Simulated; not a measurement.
One start relaxed at several levels (unnamed code in def2-TZVP with def2 ECPs; correlated levels with the program's default frozen cores; the program runs unrestricted): [H2Sb]+, multiplicity 3.

```xyz
3

Sb     0.0181     0.8321     0.0235
H     -1.1762    -0.4148    -0.0004
H      1.1580    -0.4173    -0.0231
```
Charge +1, spin multiplicity 3.

MP2 started from a stationary point reached with r2SCANh/def2-TZVP with def2 ECPs; CCSD(T) started from a stationary point reached with r2SCANh/def2-TZVP with def2 ECPs. Bonds are judged by distance (1.2 times the sum of covalent radii, 1.32 for bridging hydrogen, 1.5 where pieces are held stiffly; atoms across a flat four-ring of two O, N, S or halogen bridges, and doubly bridged s-block atoms, are not joined).

The multiplicity alone is fixed; the levels may sit in different spatial states.

```json
[
 {"level": "r2SCANh", "first stationary point": "minimum", "lowering from it (kcal/mol)": "0.0", "final structure": "same bonds", "point group": "C2v", "Sb–H bonds (Å)": "1.686", "lowest mode (cm⁻¹)": "721", "rough cost (core-s, shared machine)": "30"},
 {"level": "CAM-B3LYP", "first stationary point": "minimum", "lowering from it (kcal/mol)": "0.0", "final structure": "same bonds", "point group": "C2v", "Sb–H bonds (Å)": "1.688", "lowest mode (cm⁻¹)": "726", "rough cost (core-s, shared machine)": "20"},
 {"level": "MP2", "first stationary point": "minimum", "lowering from it (kcal/mol)": "0.0", "final structure": "same bonds", "point group": "C2v", "Sb–H bonds (Å)": "1.666", "lowest mode (cm⁻¹)": "735", "rough cost (core-s, shared machine)": "20 (from a pre-relaxed start)"},
 {"level": "CCSD(T)", "first stationary point": "minimum", "lowering from it (kcal/mol)": "0.0", "final structure": "same bonds", "point group": "C2v", "Sb–H bonds (Å)": "1.681", "lowest mode (cm⁻¹)": "715", "rough cost (core-s, shared machine)": "200 (from a pre-relaxed start)"}
]
```

Spin–orbit coupling is left out, which matters for heavy atoms.
r2SCANh: At this level the state lies 21.9 kcal/mol above the end found at multiplicity 1.
r2SCANh, CAM-B3LYP: At the end point <S²> = 2.00.
CAM-B3LYP: At this level the state lies 28.4 kcal/mol above the end found at multiplicity 1.
MP2: At this level the state lies 26.3 kcal/mol above the end found at multiplicity 1.
MP2, CCSD(T): At the end point <S²> of the reference = 2.01.
CCSD(T): At this level the state lies 26.5 kcal/mol above the end found at multiplicity 1.
CCSD(T): Frozen orbitals beyond the core potentials: 4.
